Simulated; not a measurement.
Reactions of `C[N](C)[AlH2]`.

Program: an electronic-structure code. Geometries: PBE0-D4/def2-TZVP. ΔE: electronic, gas phase. CCSD(T)/CBS adds triple-zeta CCSD(T) − MP2 to the extrapolated MP2 energy (def2 sets, frozen cores). This one scheme is used for every species. Double bonds are as drawn, so ΔE can hold a change between cis and trans. For Ga, Ge, Se outer-core shells are correlated without core-valence functions, which leaves a few kJ/mol of doubt a bond. Scalar relativity is left out up to krypton. Each species was taken in one conformer, which may not be the lowest.

```csv
reaction,CCSD(T)/CBS(def2) (kJ/mol)
`C[N](C)[AlH2]` + `O=C[SiH2]CS` → `C[N](C)[AlH][SH]` + `C[SiH2]C=O`,?
`C[N](C)[AlH2]` + `CCO` → `CC[O][AlH2]` + `CNC`,-41
`C[N](C)[AlH2]` + `OBO` → `COBO` + `C[NH][AlH2]`,?
`C[N](C)[AlH2]` + `C=C/C(F)=C\F` → `C[N](C)[AlH][F]` + `C=C/C=C\F`,-284
`C[N](C)[AlH2]` + `C=C=CCl` → `C=C=C(C)Cl` + `C[NH][AlH2]`,-47
`C[N](C)[AlH2]` + `BO[SiH](O)[SiH3]` → `O[SiH]([SiH3])[O][AlH2]` + `BN(C)C`,?
`C[N](C)[AlH2]` + `C=C[SiH2][S][GeH3]` → `C=C[SiH2][S][AlH2]` + `C[N](C)[GeH3]`,23
`C[N](C)[AlH2]` + `O=COC=S` → `[AlH2][O]C=S` + `CN(C)C=O`,-99
`C[N](C)[AlH2]` + `[GaH2][SeH]` → `C[Se][GaH2]` + `C[NH][AlH2]`,-20
`C[N](C)[AlH2]` + `OC1CC1` → `O[C]1([AlH2])CC1` + `CNC`,107
```

(1) Fill in the missing values. (Estimate.)

Largest T1 diagnostic: 0.018, for `O=COC=S`.

## Answers

(1) Computed: `C[N](C)[AlH2]` + `O=C[SiH2]CS` → `C[N](C)[AlH][SH]` + `C[SiH2]C=O`: -171.7 kJ/mol; `C[N](C)[AlH2]` + `OBO` → `COBO` + `C[NH][AlH2]`: +26.4 kJ/mol; `C[N](C)[AlH2]` + `BO[SiH](O)[SiH3]` → `O[SiH]([SiH3])[O][AlH2]` + `BN(C)C`: -91.6 kJ/mol.

Wall times of runs on species here (5 to 13 atoms): PBE0-D4/def2-TZVP relaxation (28 runs), 9.5 to 72 s each on 2 to 4 threads, plus one NVIDIA H100 GPU for 2 of the runs; PBE0-D4/def2-TZVP vibrational analysis (21 runs), 33 s to 5.2 min each on 2 to 4 threads, plus one NVIDIA H100 GPU for one of the runs. They ran on various AMD EPYC, Arm Neoverse and Intel Xeon processors (where recorded). Some hosts and some GPUs were shared with other jobs. The program was a development build.
